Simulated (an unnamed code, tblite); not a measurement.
Cost and result up the ladder for nido-2,3-C2B4H8 (C₂H₈B₄) (14 atoms). Total charge 0; singlet. Geometry: r2SCAN-D4/def2-SVP.

```xyz
14

C     0.599   -0.748   -1.059
B     1.365    0.265   -0.212
B    -1.172   -0.387    0.676
B     0.210    0.672    1.095
B    -0.352    0.622   -0.549
C    -0.708   -1.085   -0.602
H     0.869   -0.961   -2.099
H     2.356    0.880   -0.490
H    -2.278   -0.311    1.130
H     0.259    1.565    1.891
H    -0.815    1.479   -1.243
H    -1.413   -1.548   -1.301
H     1.376   -0.006    1.089
H    -0.296   -0.437    1.674
```

The unnamed code on 4 threads of Arm Neoverse V1 on a shared host; xTB runs through tblite. Times are rough, summed over both states, and most runs start from the orbitals of an earlier one. PBE0-D4/def2-TZVP serves as the yardstick here, not as an exact answer. The other state is a triplet.

The xTB rows come from tblite.

xTB has no spin-polarisation term.

| level | functions | wall time | vertical triplet (eV) | difference from PBE0-D4/def2-TZVP (eV) |
| --- | --- | --- | --- | --- |
| GFN2-xTB | 32 | – | 5.06 | 0.08 |
| GFN1-xTB | 40 | – | 5.12 | 0.15 |
| PBE-D4/def2-TZVP | 234 | 7.8 s | 4.85 | -0.12 |
| PBE0-D4/def2-TZVP | 234 | 14 s | 4.98 | 0.00 |
| r2SCAN-D4/def2-TZVP | 234 | 14 s | 4.83 | -0.15 |
